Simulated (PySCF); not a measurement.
## Tl(CH3)2(OH) relaxed at several levels

Computed with PySCF 2.14.0, def2-SVP on the ligands, density fitting, scalar-relativistic core potentials, no spin-orbit coupling, vacuum. Each row is relaxed at its own level from the same template. Distances are means of the shortest metal–ligand contacts, charges and spins Mulliken's; removal energies are rigid, with the ligand's formal charge and no counterpoise, so too large; for an anion taken off a cation in vacuum most of it is the attraction of opposite charges, and multiply charged cations can part far more cheaply with an electron moved from ligand to metal.

```json
{"level": "PBE", "basis on the metal": "def2-SVP with ECP60", "point group": "C1", "M–CH3 (Å)": "2.212", "M–OH (Å)": "2.154", "charge on M (e)": "0.33", "dipole (D)": "2.78", "HOMO–LUMO gap (eV)": "3.95", "removal of one CH3 (eV)": "11.14", "unstable modes (below −25 cm⁻¹)": "not given"}
```

Q: What does the calculation give for TPSS, def2-SVP with ECP60?

A: point group: C1, M–CH3 (Å): 2.218, M–OH (Å): 2.148, charge on M (e): 0.37, dipole (D): 2.81, HOMO–LUMO gap (eV): 4.17, removal of one CH3 (eV): 11.35, unstable modes (below −25 cm⁻¹): not given.
```xyz
11

Tl    0.0728    0.0723    0.0419
C     2.2211   -0.4555   -0.0077
H     2.4380   -0.8181   -1.0247
H     2.8505    0.4123    0.2384
H     2.3565   -1.2686    0.7212
C    -1.5251    1.6193    0.0557
H    -1.7700    1.8596   -0.9923
H    -2.4075    1.2052    0.5681
H    -1.1596    2.5192    0.5748
O    -0.7874   -1.8950    0.0973
H    -1.7611   -1.8328    0.1297
```

Moved off a saddle point of the template and relaxed again: PBE, TPSS. One start shape was tried for each, so a minimum needn't be the lowest isomer.

Time and hardware: 6 timed runs behind this (inputs of 11 atoms) took 1.8 s to 2.6 min of wall time each (median 47 s), on 2 threads of Arm Neoverse V1 or Intel Xeon Platinum 8375C (Ice Lake). The hosts were shared with other jobs.
